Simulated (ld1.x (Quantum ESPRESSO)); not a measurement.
# Logarithmic derivatives: Ba (Z = 56), TM

| Quantity | Value |
| --- | --- |
| Element | Ba (Z = 56) |
| Generator | ld1.x (Quantum ESPRESSO) 7.5 |
| Type | norm-conserving Troullier–Martins (Kleinman–Bylander form) |
| Functional | LDA (PZ) |
| Relativity | scalar-relativistic |
| Frozen core | [Kr] 4d10 |
| Valence charge | 10 |
| Reference configuration | 5s2 5p6 5d0 6s0 6p0 (charge +2) |
| Partial waves | 5s (bound): rc 3.62 bohr; 5p (bound): rc 2.95 bohr; 5d (bound, empty): rc 3.45 bohr |
| Local potential | the d channel |
| Core correction | none |

The phase is arctan(r·u′/u) with u = r·R(r), unwrapped; energies in Ry, scanned from -5 to 5 Ry. A pole is an energy at which the radial function vanishes at the test radius. The pseudo phase is shifted by a multiple of π to meet the all-electron one at the reference energy, and phase errors are pseudo minus all-electron; the curves can meet again beyond the range given. Levels narrower than the energy grid can be missing from the lists of poles.

```
channel  radius (bohr)  reference energy (Ry)  poles, all-electron      poles, pseudo  unbroken range about the reference energy with phases within 0.05 rad  phase error 1 Ry above the reference energy (rad)
      s           3.93                  -3.40    -3.38, 0.13, 4.52  -3.38, 0.66, 3.14                                                             below -1.6                                             +0.006
      p           3.93                  -2.28          -2.24, 0.89  -2.24, 0.66, 4.37                                                             below -0.8                                             -0.007
      d           3.93                  -0.96          -0.68, 2.33        -0.68, 2.26                                                              below 0.6                                             -0.002
```

Phases in the d channel:

| E (Ry) | all-electron | pseudo |
| --- | --- | --- |
| -5.00 | 1.445 | 1.445 |
| -4.48 | 1.436 | 1.436 |
| -3.96 | 1.425 | 1.425 |
| -3.44 | 1.411 | 1.411 |
| -2.92 | 1.390 | 1.390 |
| -2.40 | 1.358 | 1.358 |
| -1.88 | 1.297 | 1.297 |
| -1.36 | 1.072 | 1.071 |
| -0.84 | -1.408 | -1.408 |
| -0.32 | -1.739 | -1.739 |
| 0.20 | -2.007 | -2.012 |
| 0.72 | -3.557 | -3.610 |
| 1.24 | -4.468 | -4.481 |
| 1.76 | -4.631 | -4.639 |
| 2.28 | -4.706 | -4.715 |
| 2.80 | -4.763 | -4.776 |
| 3.32 | -4.828 | -4.855 |
| 3.84 | -4.949 | -5.048 |
| 4.36 | -5.542 | -6.728 |
| 4.88 | -7.442 | -7.619 |

Time and hardware: the calculation behind this needed 2.2 s of wall time on one thread (processor not recorded).
